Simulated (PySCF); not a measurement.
This PySCF input asks for the NMR shieldings of `[SiH3][SiH2]CCBr`, C$_{2}$H$_{9}$BrSi$_{2}$; the geometry comes from GFN2-xTB.

```python
import basis_set_exchange as bse
import numpy as np
from pyscf import gto, dft
from pyscf.prop import nmr

atoms = """
Si    1.937491    0.690365    0.559337
Si    0.717753   -0.848616   -0.667280
C    -1.099220   -0.258345   -0.856911
C    -1.691810    0.289978    0.420674
Br   -1.623905   -1.019019    1.870777
H     3.374475    0.529759    0.338890
H     1.695690    0.590233    2.000285
H     1.597223    2.071258    0.184785
H     0.671914   -2.194576   -0.085884
H     1.178840   -1.015943   -2.053689
H    -1.719669   -1.078944   -1.221503
H    -1.158536    0.533269   -1.607635
H    -2.744904    0.554440    0.313447
H    -1.136020    1.155668    0.782541
"""
names = dict.fromkeys(["Si", "C", "Br", "H"], "pcSseg-1")
basis = {el: gto.basis.parse(bse.get_basis(n, elements=[el], fmt="nwchem")) for el, n in names.items()}
mol = gto.M(atom=atoms, basis=basis, charge=0, verbose=0)
mf = dft.RKS(mol, xc="PBE0")
mf.grids.level = 2
mf.grids.alignment = dft.numint.BLKSIZE   # the property module wants whole blocks of grid points
mf.conv_tol = 1e-9
mf.kernel()

calc = nmr.RKS(mf)   # GIAO
C = mf.mo_coeff
Co = C[:, mf.mo_occ > 0]
resp = mf.gen_response(singlet=True, hermi=2)
def vind(x):   # induced exchange potential for any number of trial vectors
    d = np.einsum("pi,xij,qj->xpq", C, 2 * x.reshape(-1, C.shape[1], Co.shape[1]), Co, optimize=True)
    return np.einsum("xpq,pi,qj->xij", resp(d - d.transpose(0, 2, 1)), C, Co, optimize=True).ravel()
mo1, _ = nmr.rhf.solve_mo1(calc, with_cphf=vind)
sigma = calc.kernel(mo1)
for i, s in enumerate(sigma):   # ppm
    w = np.linalg.eigvalsh((s + s.T) / 2)
    print("%2d %-2s iso %8.1f  s11 %8.1f  s22 %8.1f  s33 %8.1f" % (i, mol.atom_pure_symbol(i), w.mean(), *w))
```

Task: What are the results?

Result: 
```
 0 Si iso    470.2  s11    458.0  s22    471.1  s33    481.5
 1 Si iso    426.9  s11    390.8  s22    423.5  s33    466.5
 2 C  iso    168.7  s11    153.9  s22    161.3  s33    190.8
 3 C  iso    140.2  s11    107.1  s22    145.1  s33    168.4
 4 Br iso   2309.9  s11   1866.0  s22   2104.9  s33   2958.8
 5 H  iso     28.3  s11     24.7  s22     25.4  s33     34.8
 6 H  iso     28.0  s11     23.7  s22     27.8  s33     32.5
 7 H  iso     28.3  s11     24.7  s22     26.5  s33     33.6
 8 H  iso     27.3  s11     23.1  s22     27.1  s33     31.8
 9 H  iso     27.9  s11     23.9  s22     25.6  s33     34.1
10 H  iso     30.0  s11     25.6  s22     28.6  s33     36.0
11 H  iso     30.6  s11     25.1  s22     27.8  s33     38.8
12 H  iso     27.6  s11     20.1  s22     27.1  s33     35.7
13 H  iso     28.2  s11     23.8  s22     26.5  s33     34.3
```

These numbers come from an equivalent density-fitted implementation of the same equations, which agrees with the script to about 0.01 ppm for H and up to a few tenths of a ppm for heavy atoms, so last digits may differ.

Relativistic effects, spin–orbit coupling among them, are left out; they matter for Br and for the light atoms bonded to it.

Size and cost of the density-fitted run: 168 basis functions, 35 s wall time on 1 thread of an Arm Neoverse V1, shared host; peak memory 0.83 GiB.
